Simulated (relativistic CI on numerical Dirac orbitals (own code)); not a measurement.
No4+: 5f valence photoemission

Computed with this model: Dirac-Coulomb-Breit CI, orbitals from a KLI potential per configuration, a model potential for QED, multiplet model of photoemission in the sudden approximation, unscaled Slater integrals; configurations [Rn] 5f12 → [Rn] 5f11; 300 K; Lorentzian 0.2 eV and Gaussian 0.3 eV FWHM. Energies are those of the free ion, without screening or charge transfer. The energies are binding energies and can lie tens of eV above those of solids. S is read from ⟨S²⟩ = S(S + 1).

Field parameters in Wybourne normalisation; cubic f-shell fields have B⁴₄ = √(5/14) B⁴₀ and B⁶₄ = −√(7/2) B⁶₀. The field is a parameter set, without covalency.

free ion: ground-state S = 0.98, centroid 60.09 eV. Peaks (eV, height): 56.8 (100), 58.8 (71), 60.6 (45), 61.4 (77), 62.4 (17), 63.2 (69).

D4h, B20 = 5840, B40 = 8420, B44 = 950, B60 = 1860, B64 = -3450 cm⁻¹: ground-state S = 0.97, centroid 60.10 eV. Peaks (eV, height): 56.9 (100), 58.9 (66), 60.7 (45), 61.4 (63), 62.4 (25), 63.3 (56).

D3d, B20 = 750, B40 = 1540, B43 = -6190, B60 = 1570, B63 = -2060, B66 = -1510 cm⁻¹: ground-state S = 0.98, centroid 60.10 eV. Peaks (eV, height): 57.0 (100), 58.9 (69), 60.7 (48), 61.4 (68), 62.5 (17), 63.4 (63).

Oh, B40 = 3910, B60 = 1170 cm⁻¹: ground-state S = 0.98, centroid 60.10 eV. Peaks (eV, height): 56.9 (100), 58.8 (71), 60.6 (46), 61.4 (76), 62.5 (18), 63.3 (65).

D3d, B20 = 7420, B40 = 3830, B43 = -2320, B60 = 1330, B63 = 800, B66 = 390 cm⁻¹: ground-state S = 0.97, centroid 60.10 eV. Peaks (eV, height): 57.0 (100), 59.0 (64), 60.7 (47), 61.4 (57), 62.4 (29), 63.2 (59).

Oh, B40 = 3010, B60 = 480 cm⁻¹: ground-state S = 0.98, centroid 60.09 eV. Peaks (eV, height): 56.9 (100), 58.8 (71), 60.6 (46), 61.4 (76), 62.4 (17), 63.3 (65).

Strongest unbroadened transitions for Oh, B40 = 3910, B60 = 1170 cm⁻¹:

| Energy (eV) | Relative strength |
| --- | --- |
| 56.85 | 60.3 |
| 56.86 | 100.0 |
| 56.88 | 73.1 |
| 56.89 | 46.2 |
| 56.98 | 55.6 |
| 57.02 | 57.2 |
| 58.49 | 30.4 |
| 58.72 | 37.4 |
| 58.76 | 57.6 |
| 58.77 | 30.4 |
| 58.97 | 38.3 |
| 58.99 | 50.5 |
| 61.32 | 32.1 |
| 61.37 | 93.9 |
| 63.18 | 43.1 |
| 63.31 | 36.6 |
| 63.35 | 49.8 |
| 63.36 | 46.5 |
